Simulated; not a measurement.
Task: Am3+, configuration [Rn] 5f6. Method: scalar-relativistic Kohn-Sham, OLYP, spin-unpolarised, spherical densities, finite nucleus; Fermi nuclear charge, rms radius 5.9048 fm; computed with a radial shooting solver on a logarithmic mesh with Libxc functionals. Some entries of the table are withheld. Estimate them.

| orbital | occ. | eigenvalue (hartree) | <r^2> (bohr^2) |
|---|---|---|---|
| 1s | 2 | -4608.913 | (1) |
| 2s | 2 | -873.7826 | 0.003554 |
| 2p | 6 | -718.3642 | 0.003231 |
| 3s | 2 | -223.7519 | 0.02276 |
| 3p | 6 | (2) | 0.02470 |
| 3d | 10 | -145.4693 | 0.02062 |
| 4s | 2 | -58.84196 | 0.1043 |
| 4p | 6 | -44.85316 | (3) |
| 4d | 10 | -31.37823 | 0.1331 |
| 4f | 14 | -17.31948 | 0.1296 |
| 5s | 2 | -14.02267 | 0.4374 |
| 5p | 6 | -9.61754 | 0.5584 |
| 5d | 10 | -5.13944 | 0.7658 |
| 6s | 2 | -2.86000 | 2.083 |
| 6p | 6 | -1.79303 | 3.140 |
| 5f | 6 | -1.09543 | (4) |

Result: 
(1) 1s <r^2> (bohr^2): 0.0002390
(2) 3p eigenvalue (hartree): -180.9147
(3) 4p <r^2> (bohr^2): 0.1226
(4) 5f <r^2> (bohr^2): 1.847

The calculation behind this took 0.23 s of wall time on one thread of Arm Neoverse N1. The host was shared, so the time is rough.
